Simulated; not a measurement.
All-electron atom: Pt4+ in [Xe] 4f14 5d6.

Calculated with a radial shooting solver on a logarithmic mesh with Libxc functionals: scalar-relativistic Kohn-Sham, OLYP, spin-polarised, spherical densities, finite nucleus; open shells are filled with parallel spins first (spin-orbit coupling, left out, can overturn this in heavy ions); Fermi nuclear charge, rms radius 5.427 fm.

Energy parts (hartree):
part                       energy
total                 -18412.3960
kinetic                20523.9866
electron-nucleus      -45604.9753
Hartree                 7027.9396
exchange-correlation    -359.3468

Orbitals (lengths in bohr, moments of r in powers of bohr):
1s down: occ. 1; eigenvalue (hartree) -2882.651; <1/r> 93.90
1s up: occ. 1; eigenvalue (hartree) -2882.651; <1/r> 93.90
2s up: occ. 1; eigenvalue (hartree) -508.2877; <1/r> 22.01
2s down: occ. 1; eigenvalue (hartree) -508.2751; <1/r> 22.01
2p up: occ. 3; eigenvalue (hartree) -440.9638; <1/r> 19.66
2p down: occ. 3; eigenvalue (hartree) -440.9536; <1/r> 19.66
3s up: occ. 1; eigenvalue (hartree) -120.8903; <1/r> 8.161
3s down: occ. 1; eigenvalue (hartree) -120.8848; <1/r> 8.161
3p up: occ. 3; eigenvalue (hartree) -101.2730; <1/r> 7.466
3p down: occ. 3; eigenvalue (hartree) -101.2669; <1/r> 7.466
3d up: occ. 5; eigenvalue (hartree) -79.98461; <1/r> 7.035
3d down: occ. 5; eigenvalue (hartree) -79.97496; <1/r> 7.035
4s up: occ. 1; eigenvalue (hartree) -27.47372; <1/r> 3.494
4s down: occ. 1; eigenvalue (hartree) -27.46224; <1/r> 3.493
4p up: occ. 3; eigenvalue (hartree) -21.03430; <1/r> 3.160
4p down: occ. 3; eigenvalue (hartree) -21.02368; <1/r> 3.159
4d up: occ. 5; eigenvalue (hartree) -13.20994; <1/r> 2.829
4d down: occ. 5; eigenvalue (hartree) -13.19740; <1/r> 2.830
5s up: occ. 1; eigenvalue (hartree) -5.65569; <1/r> 1.423
5s down: occ. 1; eigenvalue (hartree) -5.56761; <1/r> 1.435
4f up: occ. 7; eigenvalue (hartree) -4.50539; <1/r> 2.394
4f down: occ. 7; eigenvalue (hartree) -4.48601; <1/r> 2.400
5p up: occ. 3; eigenvalue (hartree) -3.95471; <1/r> 1.218
5p down: occ. 3; eigenvalue (hartree) -3.84362; <1/r> 1.229
5d up: occ. 5; eigenvalue (hartree) -1.99514; <1/r> 0.9106
5d down: occ. 1; eigenvalue (hartree) -1.86752; <1/r> 0.9060

The highest occupied level is 5d down at -50.818 eV. The electron density at the nucleus is 2.117e+06 e/bohr^3 (large components only).

The calculation behind this took 0.26 s (wall time) on one thread (processor not recorded).
